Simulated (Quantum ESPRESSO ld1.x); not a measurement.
Pa3+, configuration [Rn] 5f1 6d0.5 7s0.5 (fractional occupations, a model configuration). Calculated with ld1.x of Quantum ESPRESSO 7.5: Dirac Kohn-Sham, revPBE, spin-unpolarised, spherical densities, point nucleus; open shells are shared between the two j in proportion to 2j + 1.

Unscreened Slater integrals over Kohn-Sham orbitals (cm^-1). Large and small components are both included.

integral          value
F0(7s1/2,7s1/2)   60032
F0(7s1/2,6d5/2)   66325
G2(7s1/2,6d5/2)   23520
F0(7s1/2,6d3/2)   66944
G2(7s1/2,6d3/2)   22004
F0(7s1/2,5f7/2)   74146
G3(7s1/2,5f7/2)  6275.4
F0(6d5/2,6d5/2)   77918
F2(6d5/2,6d5/2)   42227
F4(6d5/2,6d5/2)   28573
F0(6d5/2,6d3/2)   79136
F2(6d5/2,6d3/2)   42835
G2(6d5/2,6d3/2)   42753
G4(6d5/2,6d3/2)   28934
F0(6d5/2,5f7/2)   92994
F2(6d5/2,5f7/2)   34982
F4(6d5/2,5f7/2)   19720
G1(6d5/2,5f7/2)   22070
G3(6d5/2,5f7/2)   16734
G5(6d5/2,5f7/2)   12683
F0(6d3/2,6d3/2)   80434
F2(6d3/2,6d3/2)   43579
F0(6d3/2,5f7/2)   95428
F2(6d3/2,5f7/2)   36901
G3(6d3/2,5f7/2)   18355
G5(6d3/2,5f7/2)   13837
F0(5f7/2,5f7/2)  139500
F2(5f7/2,5f7/2)   69365
F4(5f7/2,5f7/2)   45050
F6(5f7/2,5f7/2)   32954

The run behind this needed 1 s of wall time on one thread (processor not recorded).
